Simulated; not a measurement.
Program: an electronic-structure code.

Input file:

```yaml
crystal:
  periodic: [false, false, false]
  atoms:
    - { symbol: W, position_ang: [-0.182817, -0.013463, 0.239614] }
    - { symbol: H, position_ang: [0.308285, 0.07661, 1.89516] }
    - { symbol: F, position_ang: [1.519024, -0.980493, 0.228255] }
    - { symbol: F, position_ang: [-0.745884, 1.746462, 0.760066] }
    - { symbol: O, position_ang: [-2.071869, -0.102904, -0.029194] }
    - { symbol: H, position_ang: [-2.401524, -1.019335, -0.130919] }
    - { symbol: O, position_ang: [-0.653142, -1.874718, 0.563636] }
    - { symbol: H, position_ang: [0.181348, -2.383727, 0.645823] }
    - { symbol: O, position_ang: [0.326358, 0.495731, -1.521282] }
    - { symbol: H, position_ang: [1.205796, 0.912185, -1.634778] }
    - { symbol: O, position_ang: [1.748822, 1.535444, 0.461338] }
    - { symbol: H, position_ang: [2.368391, 1.049879, 1.041559] }
    - { symbol: H, position_ang: [1.346012, 2.233531, 1.018022] }
basis:
  gaussian: { orbitals: def2-SVP }
hamiltonian:
  xc: pbe
neb:
  order_check: false
  images: 5
  f_tol: 0.5
  max_iterations: 8
  final_atoms:
    - { symbol: W, position_ang: [0.16821379, 0.06920394, -0.45942909] }
    - { symbol: H, position_ang: [0.86713964, 0.08204979, 4.17414992] }
    - { symbol: F, position_ang: [2.01052991, -0.45877528, -0.44618793] }
    - { symbol: F, position_ang: [0.75052542, 1.70429677, -1.31370584] }
    - { symbol: O, position_ang: [-1.69133874, 0.36552768, -0.25593886] }
    - { symbol: H, position_ang: [-2.16780146, 0.57412, 0.56869994] }
    - { symbol: O, position_ang: [-0.04856144, -1.62044256, 0.39578279] }
    - { symbol: H, position_ang: [0.74458317, -2.16323422, 0.5730007] }
    - { symbol: O, position_ang: [-0.0598956, -0.45679411, -2.26213614] }
    - { symbol: H, position_ang: [0.1659785, 0.11832504, -3.01815029] }
    - { symbol: O, position_ang: [0.49970125, 1.12342613, 1.10469641] }
    - { symbol: H, position_ang: [0.91585766, 2.00324159, 1.02647133] }
    - { symbol: H, position_ang: [0.79386792, 0.33425723, 3.45004705] }
  initial_path:
    images:
      - { positions_ang: [[-0.182817, -0.013463, 0.239614], [0.308285, 0.07661, 1.89516], [1.519024, -0.980493, 0.228255], [-0.745884, 1.746462, 0.760066], [-2.071869, -0.102904, -0.029194], [-2.401524, -1.019335, -0.130919], [-0.653142, -1.874718, 0.563636], [0.181348, -2.383727, 0.645823], [0.326358, 0.495731, -1.521282], [1.205796, 0.912185, -1.634778], [1.748822, 1.535444, 0.461338], [2.368391, 1.049879, 1.041559], [1.346012, 2.233531, 1.018022]] }
      - { positions_ang: [[-0.11675698, -0.01084924, 0.15658017], [0.16771206, 0.07159197, 1.94857641], [1.63319845, -0.66404094, 0.18766913], [-0.48239623, 1.77871726, 0.48410598], [-2.02145788, -0.06155777, -0.06316763], [-2.37360021, -0.70282722, 0.1770894], [-0.44051952, -1.89795041, 0.39298286], [0.22287853, -2.34190463, 0.74934145], [0.26292907, 0.30762718, -1.66242291], [1.03595442, 0.84315916, -1.84747406], [1.65411407, 1.533477, 0.55389728], [2.29680996, 1.06123762, 1.13703782], [1.10993426, 1.75852204, 1.32308409]] }
      - { positions_ang: [[-0.05069697, -0.00823548, 0.07354634], [0.02713912, 0.06657394, 2.00199283], [1.7473729, -0.34758889, 0.14708325], [-0.21890846, 1.81097251, 0.20814595], [-1.97104675, -0.02021155, -0.09714126], [-2.34567642, -0.38631944, 0.48509781], [-0.22789703, -1.92118282, 0.22232972], [0.26440905, -2.30008226, 0.8528599], [0.19950015, 0.11952336, -1.80356382], [0.86611283, 0.77413331, -2.06017012], [1.55940614, 1.53150999, 0.64645657], [2.22522891, 1.07259624, 1.23251665], [0.87385653, 1.28351307, 1.62814618]] }
      - { positions_ang: [[0.01536305, -0.00562172, -0.0094875], [-0.11343382, 0.0615559, 2.05540924], [1.86154735, -0.03113683, 0.10649738], [0.04457931, 1.84322777, -0.06781407], [-1.92063563, 0.02113468, -0.13111488], [-2.31775263, -0.06981165, 0.79310621], [-0.01527455, -1.94441523, 0.05167658], [0.30593958, -2.25825988, 0.95637834], [0.13607122, -0.06858045, -1.94470473], [0.69627125, 0.70510747, -2.27286618], [1.46469821, 1.52954299, 0.73901585], [2.15364787, 1.08395486, 1.32799547], [0.63777879, 0.80850411, 1.93320827]] }
      - { positions_ang: [[0.06631329, 0.01932017, -0.15946803], [0.213424, 0.0683872, 2.76165613], [1.9112082, -0.17368298, -0.07773105], [0.27989468, 1.79691744, -0.48311133], [-1.84420333, 0.13593235, -0.17272288], [-2.26776891, 0.14483223, 0.71830412], [-0.02637018, -1.83642434, 0.16637865], [0.45215411, -2.22658466, 0.8285858], [0.07074895, -0.19798501, -2.0505152], [0.519507, 0.50951333, -2.52129422], [1.14303256, 1.3941707, 0.86090937], [1.74105113, 1.39038377, 1.22748743], [0.6898085, 0.65042182, 2.4388212]] }
      - { positions_ang: [[0.11726354, 0.04426205, -0.30944856], [0.54028182, 0.07521849, 3.46790303], [1.96086905, -0.31622913, -0.26195949], [0.51521005, 1.7506071, -0.89840858], [-1.76777104, 0.25073001, -0.21433087], [-2.21778519, 0.35947612, 0.64350203], [-0.03746581, -1.72843345, 0.28108072], [0.59836864, -2.19490944, 0.70079325], [0.00542667, -0.32738956, -2.15632567], [0.34274275, 0.31391918, -2.76972226], [0.8213669, 1.25879842, 0.98280289], [1.3284544, 1.69681268, 1.12697938], [0.74183821, 0.49233952, 2.94443413]] }
      - { positions_ang: [[0.16821379, 0.06920394, -0.45942909], [0.86713964, 0.08204979, 4.17414992], [2.01052991, -0.45877528, -0.44618793], [0.75052542, 1.70429677, -1.31370584], [-1.69133874, 0.36552768, -0.25593886], [-2.16780146, 0.57412, 0.56869994], [-0.04856144, -1.62044256, 0.39578279], [0.74458317, -2.16323422, 0.5730007], [-0.0598956, -0.45679411, -2.26213614], [0.1659785, 0.11832504, -3.01815029], [0.49970125, 1.12342613, 1.10469641], [0.91585766, 2.00324159, 1.02647133], [0.79386792, 0.33425723, 3.45004705]] }
  n_images: 5
```

Run as:

```bash
$ dft run input.yaml --threads 4 --pin off --max-ram 5120MiB --backend cpu --events-out ev --progress --plain --runs-dir out
```

Problem. What does the program answer?

Solution. The program refused the input.

```
Error: YAML parse error: error: line 49 column 3: unknown field `n_images`, expected one of images, spring, climbing, order_check, relax_end_points, f_tol, exx_force_gate, max_iterations, max_displacement, density_extrapolation, optimiser, initial_path, freeze_fraction, magnetization_jump, magnetization_bend, levels_near_fermi, parallel_images, constraints, final_atoms
  --> <input>:49:3
   |
47 |       - { positions_ang: [[0.11726354, 0.04426205, -0.30944856], [0…
48 |       - { positions_ang: [[0.16821379, 0.06920394, -0.45942909], [0…
49 |   n_images: 5
   |   ^ unknown field `n_images`, expected one of images, spring, climbing, order_check, relax_end_points, f_tol, exx_force_gate, max_iterations, max_displacement, density_extrapolation, optimiser, initial_path, freeze_fraction, magnetization_jump, magnetization_bend, levels_near_fermi, parallel_images, constraints, final_atoms
```

Run time: the PBE/def2-SVP path search behind this (13 atoms in its input) lasted 0.03 s of wall time on 4 threads of Arm Neoverse V1. The host was shared with other jobs. The program was a development build.
